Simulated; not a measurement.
Exchange energies: the exact (Fock) value of the Kohn-Sham orbitals and density-functional approximations, as 100 (|E| - |E exact|)/|E exact|, negative where the magnitude is too small. Species: Fr+ [Rn]; He [He]. Method: non-relativistic Kohn-Sham, PBE, spin-polarised, spherical densities, point nucleus; computed with a radial shooting solver on a logarithmic mesh with Libxc functionals. Every spin shell is full or empty, so the densities are truly spherical. Functionals are evaluated on that one density, not self-consistently.

functional,Fr+,He
exact (hartree),-394.255,-1.01337
LDA,-3.71,-13.63
PBE,-0.38,-0.82
revPBE,-0.30,+0.66
RPBE,-0.27,+0.93
PW86,-0.46,+1.12
OPTX,+1.94,+0.35
WC,-0.64,-2.95
SOGGA,-1.79,-5.56
G96,+0.43,+0.59
EV93,-0.59,+5.36
TPSS,-0.49,+0.66
SCAN,+0.01,+0.68
r2SCAN,-0.23,+0.68
MS2,-0.71,+0.90
Tao-Mo,-0.87,+0.90

Of two timed runs behind this, the shorter took 0.12 s of wall time and the longer 0.28 s, on one thread (processor not recorded).
